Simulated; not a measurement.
Mulliken charges of C3H5FGe (`[CH3][GeH2][C]#CF`) from ωB97M-V/def2-TZVPP (PBE0-D4/def2-TZVP geometry).

```csv
atom,x (Å),y (Å),z (Å),charge (e)
C1,-1.313,-0.547,0.829,-0.438
Ge2,0.544,0.030,0.709,0.241
C3,0.944,0.469,-1.097,-0.248
C4,1.181,0.743,-2.244,0.156
F5,1.434,1.032,-3.454,-0.142
H6,-1.561,-0.804,1.859,0.126
H7,-1.473,-1.421,0.198,0.132
H8,-1.973,0.254,0.495,0.132
H9,0.796,1.282,1.564,0.020
H10,1.505,-1.089,1.144,0.020
```

Task: By hand: the dipole of these point charges (1 e Å = 4.8032 D).

Result: Σ q r = (-0.153, -0.152, 0.600) e Å, of length 0.638 e Å = 3.06 D.

Task: How does the dipole of the full density compare? (Estimate.)

Result: Computed: (-0.167, -0.072, 0.126) e Å, 1.06 D; the point charges give 2.89 times that, at 37° from its direction.

Point charges leave out the atoms' own dipoles, such as those of lone pairs, and Mulliken's split depends on the basis, so the two needn't agree.

Wall times of runs on this molecule (10 atoms): PBE0-D4/def2-TZVPP single point, 1.6 s; PBE0-D4/def2-TZVP vibrational analysis, 80 s. They ran on 4 threads of Intel Xeon 6975P-C. The hosts were shared, and the program was a development build.
